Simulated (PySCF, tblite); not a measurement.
Isomers of C4H11FSi2, one GFN2-xTB conformer each. Single-point energies are computed at PBE0/pcSseg-1 (PySCF, gas phase, no added dispersion term), electronic only.

| SMILES | GFN2-xTB relative energy (kJ/mol) |
| --- | --- |
| F[C@@H]1C[SiH2][C@H]([SiH3])C1 | 0.0 |
| C=C(F)C[Si@@H](C)[SiH3] | 117.7 |
| CC[C@@H]1[SiH2][SiH2][C@H]1F | 92.9 |
| FC/C=C/[SiH2]C[SiH3] | 120.7 |

Conformers: `[F:1][C@@H:2]1[CH2:3][SiH2:4][C@H:5]([SiH3:6])[CH2:7]1` with F1–C2–C3–Si4 -159°, C2–C3–Si4–C5 13°, C3–Si4–C5–Si6 139°, Si4–C5–C7–C2 -38°; `[CH2:1]=[C:2]([F:3])[CH2:4][Si@@H:5]([CH3:6])[SiH3:7]` with C1–C2–C4–Si5 106°, C2–C4–Si5–C6 -173°; `[CH3:1][CH2:2][C@@H:3]1[SiH2:4][SiH2:5][C@H:6]1[F:7]` with C1–C2–C3–Si4 -66°, C2–C3–Si4–Si5 -139°, C3–Si4–Si5–C6 12°, Si4–Si5–C6–F7 -136°, C2–C3–C6–Si5 145°; `[F:1][CH2:2]/[CH:3]=[CH:4]/[SiH2:5][CH2:6][SiH3:7]` with F1–C2–C3–C4 0°, C3–C4–Si5–C6 20°, C4–Si5–C6–Si7 65°.

Problem. What does PBE0/pcSseg-1 give for the same structures?

Solution. 
```csv
SMILES,PBE0/pcSseg-1 E (Eh),PBE0/pcSseg-1 (kJ/mol),GFN2-xTB (kJ/mol),point group
F[C@@H]1C[SiH2][C@H]([SiH3])C1,-837.29137,0.0,0.0,C1
C=C(F)C[Si@@H](C)[SiH3],-837.27246,49.7,117.7,C1
FC/C=C/[SiH2]C[SiH3],-837.26175,77.8,120.7,C1
CC[C@@H]1[SiH2][SiH2][C@H]1F,-837.25811,87.3,92.9,C1
```

Both levels put the same isomer lowest; measured from each level's own lowest isomer, the values differ by up to 68.0 kJ/mol (C=C(F)C[Si@@H](C)[SiH3]: 117.7 against 49.7). As drawn, the highest has a four-membered ring and an Si–Si bond, which the lowest lacks. Neighbours about 10 kJ/mol apart or less (FC/C=C/[SiH2]C[SiH3] and CC[C@@H]1[SiH2][SiH2][C@H]1F) can change places with a better method, another conformer or zero-point energy.

Problem. Which frontier levels, dipoles and rotational constants go with these structures?

Solution. 
```json
{"SMILES": "F[C@@H]1C[SiH2][C@H]([SiH3])C1", "HOMO (eV, PBE0/pcSseg-1)": "-8.24", "LUMO (eV)": "0.35", "dipole (D)": "1.50", "A, B, C (MHz)": "2775, 1129, 856.7"}
{"SMILES": "C=C(F)C[Si@@H](C)[SiH3]", "HOMO (eV, PBE0/pcSseg-1)": "-7.12", "LUMO (eV)": "0.02", "dipole (D)": "2.01", "A, B, C (MHz)": "2103, 1143, 886.2"}
{"SMILES": "FC/C=C/[SiH2]C[SiH3]", "HOMO (eV, PBE0/pcSseg-1)": "-7.72", "LUMO (eV)": "-0.35", "dipole (D)": "2.00", "A, B, C (MHz)": "2668, 754.3, 635.9"}
{"SMILES": "CC[C@@H]1[SiH2][SiH2][C@H]1F", "HOMO (eV, PBE0/pcSseg-1)": "-7.65", "LUMO (eV)": "-0.31", "dipole (D)": "1.71", "A, B, C (MHz)": "2309, 1339, 912.9"}
```

Problem. What happens when harmonic zero-point energies from GFN2-xTB frequencies are added?

Solution. 
```tsv
SMILES	ZPE (kJ/mol)	electronic (kJ/mol)	with ZPE (kJ/mol)
F[C@@H]1C[SiH2][C@H]([SiH3])C1	347.7	0.0	0.0
C=C(F)C[Si@@H](C)[SiH3]	341.1	49.7	43.1
FC/C=C/[SiH2]C[SiH3]	336.2	77.8	66.3
CC[C@@H]1[SiH2][SiH2][C@H]1F	351.6	87.3	91.2
```

The zero-point energies span 15.4 kJ/mol. The order is unchanged.

Wall-clock times with 18 atoms in the input: PBE0/pcSseg-1 NMR shielding in PySCF (4 runs), 41 to 68 s each. They ran on one thread of Arm Neoverse N1 or Arm Neoverse V1. The hosts were shared with other jobs, which can slow a run.
